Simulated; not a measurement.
Pa IV, 88 electrons, occupied as [Rn] 5f2 (the NIST ground configuration).

Method: Dirac Kohn-Sham, RPBE, spin-unpolarised, spherical densities, finite nucleus; open shells fill j = l - 1/2 first; Fermi nuclear charge, rms radius 5.6995 fm; computed with a radial shooting solver on a logarithmic mesh with Libxc functionals.

Energy parts (Ry):
total: -54571.5919
kinetic: 66360.7359
electron-nucleus: -140256.9285
Hartree: 20262.6414
exchange-correlation: -938.0407

Orbitals (lengths in bohr, moments of r in powers of bohr):
orbital  occ.  eigenvalue (Ry)       <r^4>      <r^2>      <r>  small-component weight
1s1/2       2        -8279.937   2.080e-07  0.0002703  0.01388                1.24e-01
2s1/2       2        -1541.389  0.00002838   0.003988  0.05750                2.92e-02
2p1/2       2        -1487.166  0.00001626   0.002752  0.04661                2.93e-02
2p3/2       4        -1220.752  0.00003017   0.003918  0.05670                2.49e-02
3s1/2       2        -388.7889    0.001010    0.02578   0.1496                1.00e-02
3p1/2       2        -363.8418   0.0008572    0.02317   0.1406                9.96e-03
3p3/2       4        -302.6411    0.001346    0.02931   0.1588                8.66e-03
3d3/2       4        -262.4832   0.0008546    0.02203   0.1370                8.56e-03
3d5/2       6        -249.9901   0.0009730    0.02367   0.1424                8.23e-03
4s1/2       2        -99.50118     0.02064     0.1200   0.3258                3.61e-03
4p1/2       2        -88.23970     0.02107     0.1198   0.3242                3.51e-03
4p3/2       4        -72.37796     0.03181     0.1476   0.3605                3.01e-03
4d3/2       4        -54.26324     0.03369     0.1476   0.3578                2.80e-03
4d5/2       6        -51.33599     0.03780     0.1565   0.3688                2.68e-03
4f5/2       6        -27.55539     0.04148     0.1518   0.3596                2.34e-03
4f7/2       8        -26.80084     0.04388     0.1563   0.3651                2.29e-03
5s1/2       2        -23.13308      0.3824     0.5218   0.6832                1.14e-03
5p1/2       2        -18.79860      0.4633     0.5691   0.7119                1.05e-03
5p3/2       4        -15.11383      0.7063     0.7023   0.7910                8.80e-04
5d3/2       4         -8.74850       1.238     0.9034   0.8917                6.91e-04
5d5/2       6         -8.20495       1.407     0.9621   0.9201                6.54e-04
5f5/2       2         -1.78978       14.30      2.657    1.479                2.76e-04
5f7/2       0         -1.73476       15.81      2.790    1.514                2.64e-04
6s1/2       2         -4.94915       9.130      2.534    1.507                2.77e-04
6p1/2       2         -3.70034       14.41      3.146    1.676                2.23e-04
6p3/2       4         -3.08197       23.10      3.982    1.886                1.77e-04
6d3/2       0         -1.63487       85.78      7.492    2.574                9.40e-05
6d5/2       0         -1.57870       96.92      7.982    2.658                8.84e-05
7s1/2       0         -1.57268       217.6      12.58    3.372                6.18e-05
7p1/2       0         -1.25567       363.4      16.23    3.830                4.93e-05
7p3/2       0         -1.13408       505.6      19.17    4.161                4.38e-05

The highest occupied level is 5f5/2 at -24.351 eV. Summed over all electrons, <r^2> = 52.21 bohr^2, which gives a Langevin (diamagnetic) susceptibility term of -41.4 x 10^-6 cm^3/mol. For comparison, the ionisation energy in NIST's Atomic Spectra Database is 30.9 eV (semi-empirical). In exact Kohn-Sham theory the highest level is minus the ionisation energy, but local and semilocal functionals leave it too shallow, through self-interaction and a potential that decays too fast; potentials with the right tail come closer.

Beside tabulated values, note that spin-unpolarised runs miss the spin-polarisation part of the exchange energy of open shells.

The calculation behind this took 0.17 s of wall time on one thread (processor not recorded).
